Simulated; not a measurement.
Values are calculated unless marked as measured or tabulated.
All-electron atom: U XLV in [Kr] 4d10 4f2. Level of theory: non-relativistic Kohn-Sham, LB94 model potential, spin-polarised, spherical densities, point nucleus; open shells are filled with parallel spins first (spin-orbit coupling, left out, can overturn this in heavy ions); relativity is left out, which matters for an element this heavy (a radial shooting solver on a logarithmic mesh with Libxc functionals).

Unscreened Slater integrals over Kohn-Sham orbitals (cm^-1). They are taken over the spin-up orbitals. Empty in this configuration: 5s.

integral    value
F0(4f,4f)  665790
F2(4f,4f)  357700
F4(4f,4f)  234740
F6(4f,4f)  172190
F0(4f,4d)  625010
F2(4f,4d)  310100
F4(4f,4d)  200600
G1(4f,4d)  307420
G3(4f,4d)  215040
G5(4f,4d)  158880
F0(4f,4p)  611540
F2(4f,4p)  302750
G2(4f,4p)  223060
G4(4f,4p)  167190
F0(4f,4s)  607510
G3(4f,4s)  185250
F0(4f,5s)  407530
G3(4f,5s)   36020
F0(4d,4d)  601780
F2(4d,4d)  307690
F4(4d,4d)  209540
F0(4d,4p)  589880
F2(4d,4p)  302540
G1(4d,4p)  367150
G3(4d,4p)  237510
F0(4d,4s)  586030
G2(4d,4s)  279500
F0(4d,5s)  400510
G2(4d,5s)   41082
F0(4p,4p)  580720
F2(4p,4p)  304190
F0(4p,4s)  577160
G1(4p,4s)  389250
F0(4p,5s)  397500
G1(4p,5s)   40640
F0(4s,4s)  574070
F0(4s,5s)  396390
G0(4s,5s)   29834
F0(5s,5s)  332980

Derived for the open shells (J is the average intra-shell exchange parameter used in DFT+U). 4f: F4/F2 = 0.656, F6/F2 = 0.481, J = (286 F2 + 195 F4 + 250 F6)/6435 = 29700 cm^-1.

Time and hardware: the run behind this took 0.17 s of wall time on one thread (processor not recorded).
